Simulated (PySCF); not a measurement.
Ti(Cl)3(OSiH3) (Cl3H3OSiTi), SMILES [SiH3][O][Ti]([Cl])([Cl])[Cl], multiplicity 1. Heavy atoms are numbered as in [Ti:1]([Cl:2])([Cl:3])([Cl:4])[O:5][SiH3:6]. Hydrogens are named by the atom that carries them.

Geometry: B3LYP-D3(BJ)/def2-SVP. The spin state was assumed, not searched. The isomer is the one that the SMILES or the coordinates give; other isomers of the formula were not compared. One conformer was computed; it need not be the lowest.

These are PBE0/def2-TZVP run with PySCF values and carry that method's errors.

ESP charges are fitted to the potential on shells at 1.4 to 2.0 van der Waals radii. Atomic charges (e), one atom of each kind:

```tsv
atom	Mulliken	Löwdin	ESP fit	IAO	meta-Löwdin
Ti1	___	-0.50	0.33	1.29	1.26
Cl2	___	0.16	-0.12	-0.35	-0.34
O5	-0.61	-0.11	-0.18	-0.73	-0.70
Si6 (SiH3)	___	0.22	0.35	0.87	0.74
H on Si6	0.00	-0.03	-0.05	-0.13	-0.09
```

Q: Fill in the missing entries. (An estimate is asked for; the answer gives what the named calculation found.)

A: 
- Ti1, Mulliken: 1.29
- Cl2, Mulliken: -0.32
- Si6 (SiH3), Mulliken: 0.30
